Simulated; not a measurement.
All-electron atom: Ra+ in [Rn] 7s0.5 7p0.5 (fractional occupations, a model configuration). Calculated with a radial shooting solver on a logarithmic mesh with Libxc functionals: Dirac Kohn-Sham, PBE, spin-unpolarised, spherical densities, finite nucleus; open shells fill j = l - 1/2 first; Fermi nuclear charge, rms radius 5.7211 fm.

Radial electron density D(r) = 4 pi r^2 rho(r):

```
   r/bohr * D(r) (the largest magnitude, 167, reaches the edge; | marks zero)
 0.002955 |                     *
 0.004102 |                             *
 0.005694 |                                     *
 0.007968 |                                          *
  0.01106 |                                          *
  0.01536 |                                       *
  0.02132 |                                      *
  0.02959 |                                             *
  0.04141 |                                                      *
  0.05748 |                                                  *
   0.0798 |                                           *
   0.1108 |                                                   *
    0.155 |                                              *
   0.2152 |                               *
   0.2987 |                                    *
   0.4147 |                           *
   0.5756 |            *
   0.8055 |         *
    1.118 |    *
    1.552 |  *
    2.155 |*
    2.991 *
    4.186 *
    5.811 *
    8.067 *
     11.2 *
```

D(r) has 4 maxima, at r = 0.00958, 0.0449, 0.125, 0.313 bohr, and minima at 0.0192, 0.0792, 0.224 bohr, inside which lie 2.05, 10.93, 30.15 electrons.

Timing: the run behind this needed 0.26 s of wall time on one thread (processor not recorded).
